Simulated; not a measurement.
Results of a calculation; reference values are marked as such.
Og I, 118 electrons, occupied as [Rn] 5f14 6d10 7s2 7p6 (a chosen configuration; the ground configuration is not known).

Level of theory: scalar-relativistic Kohn-Sham, LDA (Slater exchange, Perdew-Wang correlation), spin-unpolarised, spherical densities, point nucleus (a radial shooting solver on a logarithmic mesh with Libxc functionals).

Energy parts (Ry):
part                        energy
total                 -108930.4720
kinetic                158170.1270
electron-nucleus      -303326.9254
Hartree                 37695.4574
exchange-correlation    -1469.1312

Orbitals (lengths in bohr, moments of r in powers of bohr):
\begin{tabular}{lrrrr}
orbital & occ. & eigenvalue (Ry) & <1/r> & <r> \\ \hline
1s & 2 & -16602.12 & 229.5 & 0.008648 \\
2s & 2 & -3482.398 & 53.65 & 0.03657 \\
2p & 6 & -2463.235 & 33.77 & 0.03878 \\
3s & 2 & -945.1070 & 18.50 & 0.09664 \\
3p & 6 & -676.2278 & 13.25 & 0.1093 \\
3d & 10 & -539.1946 & 11.78 & 0.1015 \\
4s & 2 & -278.3508 & 7.965 & 0.2064 \\
4p & 6 & -191.9627 & 6.062 & 0.2388 \\
4d & 10 & -140.0099 & 5.385 & 0.2471 \\
4f & 14 & -93.96674 & 5.005 & 0.2331 \\
5s & 2 & -77.22397 & 3.777 & 0.4033 \\
5p & 6 & -48.08491 & 2.940 & 0.4782 \\
5d & 10 & -28.73352 & 2.519 & 0.5355 \\
6s & 2 & -16.67869 & 1.769 & 0.7951 \\
5f & 14 & -11.36062 & 2.113 & 0.6116 \\
6p & 6 & -8.23184 & 1.333 & 1.000 \\
6d & 10 & -2.65561 & 0.9997 & 1.301 \\
7s & 2 & -2.12239 & 0.7378 & 1.770 \\
7p & 6 & -0.53565 & 0.4690 & 2.697 \\
\end{tabular}

The highest occupied level is 7p at -7.288 eV. Summed over all electrons, <r^2> = 97.46 bohr^2, which gives a Langevin (diamagnetic) susceptibility term of -77.2 x 10^-6 cm^3/mol.

Cost: the calculation behind this took 3.7 s of wall time on one thread (processor not recorded).
